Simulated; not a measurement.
Reactions of `OC(=S)N[SiH3]`.

Isolated molecules relaxed with PBE0-D4/def2-TZVP; ΔE leaves out vibrations. CCSD(T)/CBS is the MP2 limit (def2-TZVPP, def2-QZVPP) plus CCSD(T) − MP2 in def2-TZVPP, frozen cores. This one scheme is used for every species. DFT in def2-TZVPP. B3LYP here is the variant with VWN-RPA as its local correlation; programs differ in this. Scalar relativity is left out up to krypton. One conformer a species, not always the lowest.

```csv
reaction,PBE0-D4 (kJ/mol),r2SCAN-D4 (kJ/mol),B3LYP-D4 (kJ/mol),MP2/CBS(def2) (kJ/mol)
`OC(=S)N[SiH3]` + `[NH2][Zn][OH]` → `[NH2][Zn][O][SiH3]` + `NC(O)=S`,-51,-55,-55,-51
`OC(=S)N[SiH3]` + `CB(C)N` → `CB(C)N[SiH3]` + `NC(O)=S`,15,15,15,18
`OC(=S)N[SiH3]` + CH₃NH₂ → `NCC(O)=S` + `N[SiH3]`,47,45,46,41
`OC(=S)N[SiH3]` + `C=C` → `C=C[SiH3]` + `NC(O)=S`,49,51,53,59
`OC(=S)N[SiH3]` + `FCO[SiH3]` → `FCO[SiH2][SiH3]` + `NC(O)=S`,44,50,56,71
`OC(=S)N[SiH3]` + `N1[SiH2]P1` → `[SiH3]N1[SiH2]P1` + `NC(O)=S`,-19,-19,-23,-19
`OC(=S)N[SiH3]` + `C=C=C[SiH3]` → `[SiH3]C=C=C[SiH3]` + `NC(O)=S`,33,35,37,40
```

Question: Give the CCSD(T)/CBS values in the same order. (Best estimate.)

Answer: the program gave: -53, 17, 39, 57, 62, -18, 41 kJ/mol.

Largest T1 diagnostic: 0.017, for `[NH2][Zn][OH]`.

Wall times of runs on species here (6 to 15 atoms): PBE0-D4/def2-TZVPP single point (17 runs), 0.5 to 4.5 s each; PBE0-D4/def2-TZVP vibrational analysis (14 runs), 12 s to 4.8 min each. They ran on 2 to 4 threads of various AMD EPYC, Arm Neoverse and Intel Xeon processors (where recorded). Some hosts were shared, so the times are rough. The program was a development build.
